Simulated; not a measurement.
Values are calculated unless marked as measured or tabulated.
Exchange energies: the exact (Fock) value of the Kohn-Sham orbitals and density-functional approximations, in hartree. Species: Cm+ [Rn] 5f7 7s2; Rf4+ [Rn] 5f14; Re [Xe] 4f14 5d5 6s2; Pb72+ [Ne]; Ne [Ne]. Code: a radial shooting solver on a logarithmic mesh with Libxc functionals. Model: non-relativistic Kohn-Sham, PBE, spin-polarised, spherical densities, point nucleus. Every spin shell is full or empty, so the densities are truly spherical. Functionals are evaluated on that one density, not self-consistently.

functional	Cm+	Rf4+	Re	Pb72+	Ne
exact	-462.192	-527.127	-309.923	-138.138	-12.0448
LDA	-446.00	-509.42	-298.10	-126.99	-10.995
revPBE	-461.00	-525.83	-309.47	-137.33	-12.097
RPBE	-461.13	-525.97	-309.58	-137.48	-12.119
PW86	-460.13	-524.70	-309.16	-137.79	-12.182
WC	-459.54	-524.27	-308.28	-135.42	-11.870
G96	-464.38	-529.73	-311.68	-137.99	-12.102
EV93	-459.63	-524.20	-308.74	-138.94	-12.339
r2SCAN	-461.14	-525.94	-309.64	-138.06	-12.095
MS2	-459.07	-523.60	-308.17	-137.59	-12.122
Tao-Mo	-458.37	-522.85	-307.65	-137.06	-12.111
TASK	-454.28	-518.62	-304.30	-135.28	-11.747
MVS	-462.34	-527.34	-310.35	-137.69	-12.069

Timing: 5 timed runs behind this took 0.14 to 0.48 s of wall time each (median 0.43 s), on one thread of Arm Neoverse N1. The hosts were shared with other jobs.
